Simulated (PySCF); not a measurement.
# Structure from NMR data

An unknown has the formula C7H9NOSi. Its calculated NMR data are:

¹H NMR (300 MHz, computed): δ 7.01 (d, 1H), 6.48 (m, 1H), 4.78 (m, 2H), 4.20 (t, 1H), 4.11 (t, 2H), 2.74 (t, 2H).

¹³C{¹H} NMR (computed): δ 177.8 (C), 154.9 (CH), 138.4 (CH), 120.6 (C), 86.3 (CH), 67.4 (CH2), 18.7 (CH2).

No relativistic terms, in vacuum, a single conformation, averaged over atoms made equivalent by symmetry, fast rotation or ring inversion. GIAO PBE0/pcSseg-1 shieldings; coordinates at the GFN2-xTB level; PySCF.

Shifts are taken against calculated references (same method and geometry level): TMS for ¹H (31.72 ppm), ¹³C (186.93 ppm).

Question: Which of these isomers gave the spectra?
A. C=C(C#N)[Si@H]1CC=C(C)O1
B. N#CCCOC1=C[SiH2]C=C1
C. C/C(C=O)=C\C=C/[SiH2]C#N

Answer: B. 

Rings plus π bonds: 5 (1 ring in the answer). 7 carbon signals for 7 carbons: no two carbons are equivalent. Carbon types of the structure: 2 × C, 3 × CH, 2 × CH2, leaving 2 H on heteroatoms. δC 177.8: alkene carbon bearing oxygen; an sp2 carbon further deshielded by the attached heteroatom. δC 154.9, 138.4: alkene CH; as expected for a trigonal carbon in a double bond. δC 120.6: nitrile carbon; C≡N carbons fall here, among the sp2 signals but without a proton. δC 86.3: β carbon of an enol-ether or enamine type C=C; the O or N lone pair pushes π density onto this β carbon and shields it. δC 67.4: sp3 CH2 bonded to O; the inductive effect lowers its shielding.

The others: C/C(C=O)=C\C=C/[SiH2]C#N has carbons computed at 197.0, 154.6, 151.5, 148.9, 137.2, 123.0, 9.7, with a different DEPT pattern; C=C(C#N)[Si@H]1CC=C(C)O1 would give 7 signals for carbon-bound and other non-exchanging H, not 6.

Shifts are as computed. Against solution values, carbons near 30 ppm lie about +3 ppm off and those near 130 ppm about +5 ppm. Of 1211 compounds with measured shifts, 218 miss one by over three times the rms of a fit or turn the order of signals round; such compounds aren't used in these exercises. Multiplicities follow the n + 1 count of equivalent neighbours, as no J values were calculated; m marks all less simple cases, F and P coupling included.

Timing: 3 timed runs behind this (PBE0/pcSseg-1 NMR shielding; inputs of 19 atoms) needed 57 to 63 s of wall time each, on one thread of Arm Neoverse V1. The hosts were shared with other jobs.
